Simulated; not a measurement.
Values are calculated unless marked as measured or tabulated.
Cu2+, 27 electrons, occupied as [Ar] 3d9. Code: a radial shooting solver on a logarithmic mesh with Libxc functionals. Model: non-relativistic Kohn-Sham, PBEsol, spin-polarised, spherical densities, point nucleus; open shells are filled with parallel spins first.

Local quantities along the radius. ELF = 1/(1 + alpha^2) is the electron localisation function; alpha = (tau - tau_W)/tau_unif compares the Pauli kinetic energy density with that of the uniform gas (summed over spins); -r V(r) is the screened charge that the Kohn-Sham potential of spin up presents (atomic units); s = |grad rho|/(2 (3 pi^2)^(1/3) rho^(4/3)) is the reduced gradient.

r (bohr)    ELF    alpha  -r V(r)       s
0.002259  1.000  0.01583    28.77  0.3839
0.002965  1.000  0.01673    28.69  0.3891
0.00386   1.000  0.01794    28.59  0.3957
0.005027  1.000  0.01965    28.46  0.4046
0.006545  1.000  0.02213    28.29  0.4163
0.008591  0.999  0.02600    28.07  0.4325
0.01119   0.999  0.03191    27.78  0.4537
0.01457   0.998  0.04169    27.41  0.4825
0.01897   0.997  0.05905    26.95  0.5215
0.0249    0.991  0.09414    26.34  0.5761
0.03242   0.973   0.1680    25.61  0.6455
0.04221   0.895   0.3420    24.72  0.7246
0.05541   0.630   0.7671    23.62  0.7705
0.07215   0.332    1.418    22.34  0.6655
0.09395   0.312    1.485    20.88  0.4097
0.1223    0.557   0.8923    19.25  0.2919
0.1606    0.778   0.5347    17.37  0.3758
0.2091    0.788   0.5179    15.38  0.5505
0.2723    0.500   0.9993    13.29  0.7171
0.3545    0.205    1.972    11.12  0.5170
0.4653    0.435    1.140    8.994  0.2155
0.6059    0.734   0.6022    6.984  0.3197
0.789     0.762   0.5586    5.263  0.5220
1.027     0.622   0.7804    4.024  0.7792
1.348     0.329    1.427    3.230   1.143
1.756     0.114    2.786    2.779   1.682
2.286     0.031    5.628    2.506   2.716
3.001     0.005    14.03    2.371   5.320
3.908     0.000    49.56    2.244   12.86
5.089     0.000    297.8    2.104   40.89

On this mesh the ELF has minima near r = 0.082, 0.35 bohr, which separate the shells, and maxima near 0.18 (0.81), 0.69 (0.77).

Self-consistent cycle (total energy in hartree, residual of the potential): 1: -1632.579882, 7e+00; 2: -1636.667742, 3e+00; 3: -1637.782168, 7e-01; 4: -1637.696502, 1e+00; 5: -1637.878869, 2e-01; 6: -1637.892916, 5e-02; 7: -1637.893632, 2e-03; 8: -1637.893633, 7e-05; 9: -1637.893633, 2e-04; 10: -1637.893633, 2e-05; 11: -1637.893633, 5e-06; 12: -1637.893633, 2e-06; 13: -1637.893633, 1e-06; 14: -1637.893633, 3e-08; 15: -1637.893633, 6e-09.

Run time: the calculation behind this took 0.21 s of wall time on one thread (processor not recorded).
